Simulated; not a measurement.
A set of 12 reactions (redistribution), with CCSD(T)/CBS values in kJ/mol:

```csv
reaction,ΔE
`[OH][SnH2][CH2][SiH3]` + `[OH][Sn]([OH])([F])[F]` → `[OH][Sn]([F])([F])[SiH3]` + `O[CH2][SnH2][OH]`,93.5
`Cl[SiH2][NH][GeH2][Cl]` + `[SiH3]B[SiH3]` → `[SiH3][BH][GeH2][Cl]` + `[SiH3]N[SiH2]Cl`,-44.7
`O[B-]1(Cl)OC(C(F)(F)F)=CC(C(F)(F)F)=[O+]1` + `[NH2][V](=[O])([OH])[OH]` → `O[B-]1(O)OC(C(F)(F)F)=CC(C(F)(F)F)=[O+]1` + `[NH2][V](=[O])([OH])[Cl]`,-67.7
`FC[S][AlH][F]` + `[CH3][AlH][CH2]CCl` → `[F][AlH][CH2]CCl` + `[CH3][AlH][S]CF`,10.4
`F[SiH](F)[O][GeH3]` + `O[SiH2][SiH](O)F` → `F[SiH2][O][GeH3]` + `O[SiH2][Si](O)(F)F`,5.8
`SBBCl` + `NC[S][AlH2]` → `[AlH2][S]BS` + `NCBCl`,-131.5
`[AlH2][O][SiH2]Br` + `C[SiH2]C=N` → `C[SiH2][SiH2]Br` + `N=C[O][AlH2]`,134.6
`CO[SiH](N)Cl` + `BOCF` → `CO[SiH2]Cl` + `NBOCF`,-52.2
`[SH][AlH][SH]` + `FB(S)Cl` → `[F][Al]([SH])[SH]` + `SBCl`,-59.3
`C[Si](C)(C)[O][Cu]` + `[CH3][Zn][N]([SiH3])[SiH3]` → `[SiH3][N]([SiH3])[Cu]` + `[CH3][Zn][O][Si](C)(C)C`,-21.8
`CO[SiH](N)Cl` + `C#[C][InH][Cl]` → `C#C[SiH](Cl)OC` + `[NH2][InH][Cl]`,34.7
`[CH3][Al]([OH])[Br]` + `BC(C)C` → `C[CH](C)[Al]([CH3])[Br]` + `BO`,12.8
```

Calculated with an electronic-structure code (gas phase, PBE0-D4/def2-TZVP geometries, no zero-point term in ΔE). CCSD(T)/CBS adds triple-zeta CCSD(T) − MP2 to the extrapolated MP2 energy (def2 sets, frozen cores). This one scheme is used for every species. DFT in def2-TZVPP. def2 core potentials past Kr. For Br, Ge, In, Sn, V outer-core shells are correlated without core-valence functions, which leaves a few kJ/mol of doubt a bond. Scalar relativity is left out up to krypton. Each species was taken in one conformer, which may not be the lowest. Close contacts that the SMILES don't draw, and that count in the energies: Al···F 1.96 Å in `FC[S][AlH][F]`.

Give the mean, mean absolute and largest difference (level minus CCSD(T)/CBS, kJ/mol) for: PBE-D4, PBE0-D4, ωB97X-V, ωB97M-V, B2PLYP, r2SCAN, PBE0, SCS-MP2/def2-TZVPP, CCSD/def2-TZVPP, CCSD(T)/def2-TZVPP, HF/def2-QZVPP, SCS-MP2/def2-QZVPP, HF/CBS(def2), MP2/CBS(def2). (Estimate.)

The calculation gave: 
```
             level  mean  mean absolute  largest
            PBE-D4  -5.9           10.2    -37.7
           PBE0-D4  -4.3            7.5    -28.1
           ωB97X-V  -0.5            4.6    -13.6
           ωB97M-V  -0.3            3.2      9.4
            B2PLYP  -2.5            3.8    -11.5
            r2SCAN  -2.5            4.6    -18.3
              PBE0  -4.6            7.6    -26.8
SCS-MP2/def2-TZVPP  -0.3            3.5    -17.9
   CCSD/def2-TZVPP   0.7            2.3      8.1
CCSD(T)/def2-TZVPP   0.2            2.3      6.0
     HF/def2-QZVPP   2.4            7.1     16.8
SCS-MP2/def2-QZVPP  -0.2            3.5    -15.8
      HF/CBS(def2)   2.5            7.0     16.8
     MP2/CBS(def2)  -1.6            4.8    -18.1
```

The largest T1 diagnostic in the set is 0.033, for `[NH2][V](=[O])([OH])[OH]` (customary mark 0.02).

CCSD(T)/CBS is a level of theory with its own doubt, and the functionals carry their triple-zeta basis error, so these figures describe this set and don't rank the functionals.

Wall-clock times of runs on species here (5 to 19 atoms): PBE-D4/def2-TZVPP single point (47 runs), 0.75 to 17 s each on 2 to 11 threads, plus one NVIDIA H100 GPU for 8 of the runs; wB97X-V/def2-TZVPP single point (47 runs), 2.3 to 27 s each on 2 to 11 threads, plus one NVIDIA H100 GPU for 8 of the runs; wB97M-V/def2-TZVPP single point (47 runs), 2.7 to 38 s each on 2 to 11 threads, plus one NVIDIA H100 GPU for 8 of the runs; MP2/def2-QZVPP single point (39 runs), 6 to 83 s each on 2 to 11 threads, plus one NVIDIA H100 GPU for 5 of the runs; PBE0-D4/def2-TZVP relaxation (47 runs), 3.9 s to 8.1 min each on 2 to 11 threads, plus one NVIDIA H100 GPU for 8 of the runs; PBE0-D4/def2-TZVP vibrational analysis (35 runs), 13 s to 6.1 min each on 2 to 4 threads, plus one NVIDIA H100 GPU for 3 of the runs. They ran on various AMD EPYC, Arm Neoverse and Intel Xeon processors (where recorded). Some hosts and some GPUs were shared, so the times are rough. The program was a development build.
